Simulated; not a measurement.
Reactions of `CC#CO`.

Isolated molecules relaxed with PBE0-D4/def2-TZVP; ΔE leaves out vibrations. CCSD(T)/CBS is the MP2 limit (def2-TZVPP, def2-QZVPP) plus CCSD(T) − MP2 in def2-TZVPP, frozen cores. This one scheme is used for every species, atoms too. For atomizations the MP2-based limit and the directly extrapolated one differ by several kJ/mol either way, and by 10 to 25 for some Ge, Se and Sn compounds, so smaller differences from it don't rank the levels. Functionals use def2-TZVPP. B3LYP here is the variant with VWN-RPA as its local correlation; programs differ in this. No spin–orbit coupling; open shells (•) take unrestricted orbitals. Spin–orbit coupling would lower the free atoms: a little for C, O. Bonds to Se are less sure, by a few kJ/mol each and by 10 to 20 or more in all where they break to atoms, as the def2 sets lack core-valence functions. Scalar relativity is left out up to krypton. Each species was taken in one conformer, which may not be the lowest.

```json
{"reaction": "`CC#CO` + H₂Se → `OC#C[SeH]` + CH₄", "CCSD(T)/CBS(def2) (kJ/mol)": "?"}
{"reaction": "`CC#CO` + `CNC` → `CN(C)C#CO` + CH₄", "CCSD(T)/CBS(def2) (kJ/mol)": "21"}
{"reaction": "`CC#CO` → 3 C• + 4 H• + O•", "CCSD(T)/CBS(def2) (kJ/mol)": "3329"}
{"reaction": "`CC#CO` → `OC1C=C1`", "CCSD(T)/CBS(def2) (kJ/mol)": "49"}
{"reaction": "`CC#CO` → `C=C1CO1`", "CCSD(T)/CBS(def2) (kJ/mol)": "5"}
```

**Question.** Fill in the missing values. (An estimate is asked.)

**Answer.** The program gave: `CC#CO` + H₂Se → `OC#C[SeH]` + CH₄: +8.7 kJ/mol.

Largest T1 diagnostic: 0.013, for `C=C1CO1`.

Wall-clock times of runs on species here (3 to 13 atoms): PBE0-D4/def2-TZVPP single point (8 runs), 0.25 to 3.4 s each on 2 to 4 threads; MP2/def2-QZVPP single point (6 runs), 11 to 29 s each on 2 to 4 threads; PBE0-D4/def2-TZVP relaxation (8 runs), 0.85 to 31 s each on 2 to 4 threads; PBE0-D4/def2-TZVP vibrational analysis (7 runs), 1.7 s to 1.7 min each on 2 threads. They ran on various AMD EPYC, Arm Neoverse and Intel Xeon processors (where recorded). Some hosts were shared, and the program was a development build.
